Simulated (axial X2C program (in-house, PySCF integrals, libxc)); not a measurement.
**Excited states of McCl by EOM-EE-CCSD**

Calculated with an in-house all-electron X2C program for linear molecules (integrals from PySCF): two-component X2C with atomic mean-field Coulomb and Gaunt terms, Gaussian nuclei, basis Mc dyall-acv3z, Cl dyall-av3z with contracted cores.

R = 2.759 Å (near the PBE0 minimum at charge 0 of the determinant lowest at the starting distance; the state shown can have its own minimum elsewhere).

Vertical excitation energies from the closed-shell determinant state of McCl:

```json
{"Ω": "1", "excitation (eV)": "3.777", "cm⁻¹": "30460", "hole of the leading pair": "47% Cl pσ, 29% Mc pπ, 14% Cl pπ", "particle of the leading pair": "90% Mc pπ", "weight of the pair (for Ω = 0 its time-reversed partner can hold as much again)": "0.93", "singles weight": "0.94"}
{"Ω": "2", "excitation (eV)": "3.946", "cm⁻¹": "31824", "hole of the leading pair": "50% Cl pσ, 23% Mc pπ, 18% Cl pπ", "particle of the leading pair": "90% Mc pπ", "weight of the pair (for Ω = 0 its time-reversed partner can hold as much again)": "0.93", "singles weight": "0.93"}
{"Ω": "0⁻", "excitation (eV)": "4.457", "cm⁻¹": "35949", "hole of the leading pair": "53% Cl pσ, 21% Mc pπ, 18% Cl pπ", "particle of the leading pair": "54% Mc pσ, 23% Mc pπ, 7% Cl pσ", "weight of the pair (for Ω = 0 its time-reversed partner can hold as much again)": "0.37", "singles weight": "0.94"}
{"Ω": "3", "excitation (eV)": "4.527", "cm⁻¹": "36512", "hole of the leading pair": "93% Cl pπ", "particle of the leading pair": "89% Mc pπ", "weight of the pair (for Ω = 0 its time-reversed partner can hold as much again)": "0.92", "singles weight": "0.92"}
{"Ω": "1", "excitation (eV)": "4.531", "cm⁻¹": "36548", "hole of the leading pair": "56% Cl pσ, 20% Mc pπ, 15% Cl pπ", "particle of the leading pair": "54% Mc pσ, 23% Mc pπ, 7% Cl pσ", "weight of the pair (for Ω = 0 its time-reversed partner can hold as much again)": "0.86", "singles weight": "0.94"}
{"Ω": "0⁻", "excitation (eV)": "4.544", "cm⁻¹": "36654", "hole of the leading pair": "93% Cl pπ", "particle of the leading pair": "89% Mc pπ", "weight of the pair (for Ω = 0 its time-reversed partner can hold as much again)": "0.34", "singles weight": "0.93"}
{"Ω": "0⁺", "excitation (eV)": "4.597", "cm⁻¹": "37078", "hole of the leading pair": "93% Cl pπ", "particle of the leading pair": "90% Mc pπ", "weight of the pair (for Ω = 0 its time-reversed partner can hold as much again)": "0.26", "singles weight": "0.92"}
```

This point took 44 s on 1 thread of Intel(R) Xeon(R) Processor @ 2.30GHz, with other jobs on the host.

Reference electrons by ω block (each with its −ω partner): 1/2: 37, 3/2: 19, 5/2: 8, 7/2: 2. 12 electrons of McCl correlated (inner shells frozen), 88 natural virtual spinors (a truncated set); levels can be off by some tenths of an eV. Roots sought by Ω: (0: 5, 1: 4, 2: 3, 3: 1); rows need 60 % singles weight and stop where some Ω has no more roots. Missing are any skipped roots, higher Ω and states of a further excitation; these come out far too high here and may in truth be low or lowest. T1 of the reference 0.012 (Lee–Taylor). Number of frozen shells: Mc 6 s, 5 p, 4 d, 2 f; Cl 2 s, 1 p.
